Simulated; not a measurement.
A set of 12 reactions (substitution), with CCSD(T)/CBS values in kJ/mol:

```csv
reaction,ΔE
`CB(C)CO` + `F[SiH](S)S` → `CS[SiH](F)S` + `CBCO`,59.6
`C#CCC[SiH3]` + HCl → `C#CCCl` + `C[SiH3]`,26.7
`C/N=C(\C)[SiH3]` + `C[NH][AlH2]` → `CC1=[N+](C)[AlH2-][N]1C` + SiH₄,-116.7
`CB[S][GeH3]` + `N=CCN` → `C/N=C\CN` + `B[S][GeH3]`,87.2
`O=CC(F)BF` + HCl → `FBC(F)Cl` + `C=O`,46.4
`NC(=O)S` + H₂Se → `O=C(S)[SeH]` + NH₃,28.7
`CCCCCCCS` + H–F → `FCCCS` + `CCCC`,39.0
`BCCl` + `C=C=N` → `BCN=C=C` + HCl,-4.5
`CC(C)(C)C[SiH3]` + `NN` → `CC(C)(C)NN` + `C[SiH3]`,-5.7
`FC[SiH](F)[AlH2]` + `NCF` → `FCNCF` + `F[SiH2][AlH2]`,13.9
`O=C(/C=C(\O)c1ccccc1)C(F)(F)F` + `CCS` → `CCSc1ccccc1` + `O=C(/C=C/O)C(F)(F)F`,7.6
`[SiH3]C#[C][GeH3]` + H₂S → `[SiH3]C#CS` + GeH₄,57.9
```

Program: an electronic-structure code. Geometries: PBE0-D4/def2-TZVP. ΔE: electronic, gas phase. CCSD(T)/CBS is the MP2 limit (def2-TZVPP, def2-QZVPP) plus CCSD(T) − MP2 in def2-TZVPP, frozen cores. This one scheme is used for every species. Double bonds are as drawn, so ΔE can hold a change between cis and trans. DFT in def2-TZVPP. B3LYP here is the variant with VWN-RPA as its local correlation; programs differ in this. For Ge, Se outer-core shells are correlated without core-valence functions, which leaves a few kJ/mol of doubt a bond. Scalar relativity is left out up to krypton. One conformer a species, not always the lowest.

Q: Give the mean, mean absolute and largest difference (level minus CCSD(T)/CBS, kJ/mol) for: PBE-D4, r2SCAN-D4, PBE0-D4, B3LYP-D4, ωB97M-V, PBE, r2SCAN, B3LYP, SCS-MP2/def2-TZVPP, CCSD/def2-TZVPP, CCSD(T)/def2-TZVPP, HF/def2-QZVPP, HF/CBS(def2), MP2/CBS(def2). (Best estimate.)

A: Computed: 
```
             level  mean  mean absolute  largest
            PBE-D4  -5.3            5.4    -22.1
         r2SCAN-D4  -4.3            6.6    -17.8
           PBE0-D4  -3.1            5.2    -16.3
          B3LYP-D4  -4.3            4.9    -18.6
           ωB97M-V  -1.1            4.3    -13.1
               PBE  -6.0            6.5    -23.5
            r2SCAN  -4.6            7.1    -21.6
             B3LYP  -5.3            7.7    -32.8
SCS-MP2/def2-TZVPP  -1.8            2.1     -4.9
   CCSD/def2-TZVPP   0.4            3.4      7.7
CCSD(T)/def2-TZVPP  -0.4            2.3     -4.1
     HF/def2-QZVPP  -2.7           10.2    -37.3
      HF/CBS(def2)  -2.7           10.1    -37.2
     MP2/CBS(def2)  -0.3            2.9     10.6
```

The largest T1 diagnostic in the set is 0.015, for `NC(=O)S` (customary mark 0.02).

CCSD(T)/CBS is a level of theory with its own doubt, and the functionals carry their triple-zeta basis error, so these figures describe this set and don't rank the functionals.

Wall times of runs on species here (2 to 24 atoms): PBE0-D4/def2-TZVPP single point (45 runs), 0.15 to 20 s each on 2 to 11 threads, plus one NVIDIA H100 GPU for 6 of the runs; r2SCAN-D4/def2-TZVPP single point (45 runs), 0.45 to 22 s each on 2 to 11 threads, plus one NVIDIA H100 GPU for 6 of the runs; PBE0-D4/def2-TZVP relaxation (45 runs), 0.6 s to 1.7 min each on 2 to 11 threads, plus one NVIDIA H100 GPU for 6 of the runs; PBE0-D4/def2-TZVP vibrational analysis (32 runs), 1.2 s to 3.1 min each on 2 to 4 threads, plus one NVIDIA H100 GPU for one of the runs. They ran on various AMD EPYC, Arm Neoverse and Intel Xeon processors (where recorded). Some hosts and some GPUs were shared, and the program was a development build.
